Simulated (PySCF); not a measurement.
Heavy-atom effects in Mo(NCO)F5 (O=C=[N][Mo]([F])([F])([F])([F])[F], CF$_{5}$MoNO)

Bonds: Mo1-N2 1.906 Å, Mo1-F5 1.829 Å, Mo1-F6 1.826 Å, Mo1-F7 1.826 Å, Mo1-F8 1.826 Å, Mo1-F9 1.826 Å, N2-C3 1.216 Å, C3-O4 1.156 Å.

Calculated values (PySCF integrals, density fitting): GIAO shieldings, PBE0/pcSseg-1 (x2c-TZVPall-2c with s functions decontracted on Mo), gas phase, finite nuclei, structure from PBE0-D3(BJ)/def2-SVP.

Equivalent atoms are averaged.

Isotropic shieldings, spin-free X2C:
```
      atoms  σ (ppm)
        Mo1     -302
         F5   -142.1
F6/F7/F8/F9   -137.7
         O4    119.0
         N2     64.5
         C3     53.6
```

(1) What does spin–orbit coupling add to each value?

(2) How much does spin–orbit coupling lower the total energy, and what happens to the HOMO–LUMO gap?

Answers

(1) 
```tsv
atoms	place against the nearest atom past Zn	spin change	σ, full (ppm)
Mo1	itself	+430	128
F5	bonded	+4.5	-137.6
F6/F7/F8/F9	bonded	+4.8	-133.0
O4	3 bonds away	-0.3	118.7
N2	bonded	-6.5	58.0
C3	2 bonds away	-0.8	52.8
```

Spin change: spin–orbit X2C less spin-free X2C; at a heavy nucleus it also holds the spin-dependent field terms, which shield all compounds of the element alike (a few ppm at F already). At C3 (2 bonds away): deshielded by 0.8 ppm, so its chemical shift rises against a spin-free estimate.

(2) With screened-nuclear spin–orbit coupling the energy falls by 7.2 eV, nearly all of it in the cores of the heavy atoms; the gap goes from 4.85 to 4.80 eV.

Cost: of two timed runs behind this (inputs of 9 atoms), the shorter took 69 s of wall time and the longer 4.4 min, on one thread of Arm Neoverse V2. The hosts were shared with other jobs.
